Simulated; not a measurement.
Results at the PBE0-D4/def2-TZVP geometry: HOMO energy (PBE/def2-TZVPP) -5.42 eV; LUMO energy (PBE/def2-TZVPP) -1.36 eV; size of the dipole moment (B3LYP/def2-TZVPP) 1.32 D.

Each molecule was computed in one conformer, which needn't be the lowest.

(1) Which molecule gave them?
A. `C=CC[TeH]`
B. `C=CC[Te][Hf]([Cl])([Cl])[Cl]`
C. `C[SiH2][Te][SiH3]`
D. `C[Te]B(O)O`

## Answers

(1) C. The others give `C=CC[TeH]`: -5.10, -1.79, 0.93; `C[Te]B(O)O`: -5.02, -1.31, 0.75; `C=CC[Te][Hf]([Cl])([Cl])[Cl]`: -5.74, -3.04, 3.82.

B3LYP here is the variant with VWN-RPA as its local correlation; programs differ in this.

Wall-clock times of runs on species here: PBE0-D4/def2-TZVP vibrational analysis (4 runs), 89 s to 4.4 min each. They ran on 2 to 4 threads of AMD EPYC 7R13 (where recorded), plus one NVIDIA H100 GPU for one of the runs. Some shared hosts and GPUs; development build.
